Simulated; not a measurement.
Results of a calculation; reference values are marked as such.
S XIII, configuration [He] 2s2 (the NIST ground configuration). Level of theory: scalar-relativistic Kohn-Sham, HCTH/407, spin-polarised, spherical densities, point nucleus (a radial shooting solver on a logarithmic mesh with Libxc functionals).

Unscreened Slater integrals over Kohn-Sham orbitals (cm^-1). They are taken over the spin-up orbitals. Empty in this configuration: 2p.

\begin{tabular}{lr}
integral & value \\ \hline
F0(2s,2s) & 480170 \\
F0(2s,1s) & 670760 \\
G0(2s,1s) & 64808 \\
F0(2s,2p) & 509470 \\
G1(2s,2p) & 291560 \\
F0(1s,1s) & 2147700 \\
F0(1s,2p) & 752150 \\
G1(1s,2p) & 134450 \\
F0(2p,2p) & 555570 \\
F2(2p,2p) & 266420 \\
\end{tabular}

Time and hardware: the calculation behind this took 0.11 s on one thread (processor not recorded).
